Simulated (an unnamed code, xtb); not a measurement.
C7H8OSi: 9 structures ranked

9 gas-phase structures of C7H8OSi, from a drawn sample of its isomers (lower ones may exist). Each was relaxed with GFN2-xTB; where two conformers were screened, the lower at r2SCAN-D4/def2-SVP is listed:

A. `C1=C[C@H]2C=C[Si@H](C=C2)O1`, a singlet
B. `C1=C[Si@H]2OC=C3[C@H]2C[C@H]13`, a singlet
C. `C#C/C=C/[C@H]1C=CO[SiH2]1`, a singlet
D. `C1=C[C@@H]2C=CO[Si@H]2C=C1`, a singlet
E. `C1=CC2=CC[Si@@H](C=C2)O1`, a singlet
F. `C1=C[C@H]2[C@@H]1[C@@H]1C=C[Si@H]2O1`, a singlet
G. `C1=C[C@@H]2C=CO[Si@@H]2C=C1`, a singlet
H. `C1=CO[Si@@H]2C=C[C@@H]2C=C1`, a singlet
I. `C#C/C=C\[C@@H]1C=CO[SiH2]1`, a singlet

Question: Estimate their order in r2SCAN-D4/def2-SVP energy at these geometries, lowest first.

Answer: Calculated order at r2SCAN-D4/def2-SVP: G (0.0), A (7.9), D (19.1), H (19.3), E (28.1), F (29.3), B (43.3), I (45.5), C (46.3) kcal/mol. Less than 1 kcal/mol parts D and H; I and C, so the order within those pairs means little.

Energies above the lowest of each column, in kcal/mol; the last columns are at B3LYP-D3(BJ)/def2-SVP geometries and were run for some of them only (a dash: not run or not comparable):

| structure | GFN2-xTB | HF/STO-3G | r2SCAN-D4/def2-SVP | B3LYP-D3(BJ)/def2-SVP | CCSD(T)/def2-SVP + ΔMP2/def2-TZVPP |
| --- | --- | --- | --- | --- | --- |
| G | 0.0 | 0.0 | 0.0 | 0.0 | 0.0 |
| A | 5.2 | 11.0 | 7.9 | 6.4 | 5.6 |
| D | 15.6 | 35.0 | 19.1 | 18.1 | – |
| H | 20.1 | 36.9 | 19.3 | 17.1 | 17.2 |
| E | 28.3 | 52.2 | 28.1 | – | – |
| F | 15.9 | 19.9 | 29.3 | – | – |
| B | 29.7 | 42.1 | 43.3 | – | – |
| I | 25.4 | 55.9 | 45.5 | – | – |
| C | 25.4 | 57.0 | 46.3 | – | – |

Every level run on G puts it lowest or level with the lowest. Flexible structures stand in one conformer each, not always the lowest. Frequencies (GFN2-xTB) were run for A, G, H alone. ΔMP2 is the change of the MP2 energy from the smaller to the larger basis.

Over these structures GFN2-xTB departs from r2SCAN-D4/def2-SVP by 7.9 kcal/mol on average once a common shift is removed. The r2SCAN-D4/def2-SVP energy: about 6.3 s on a shared host. (unnamed code, xtb 6.7.1.)

Hardware used for the timed runs behind this: 2 threads of Intel Xeon Platinum 8259CL (Skylake/Cascade Lake). The machines were shared, and the unnamed code was a development build.
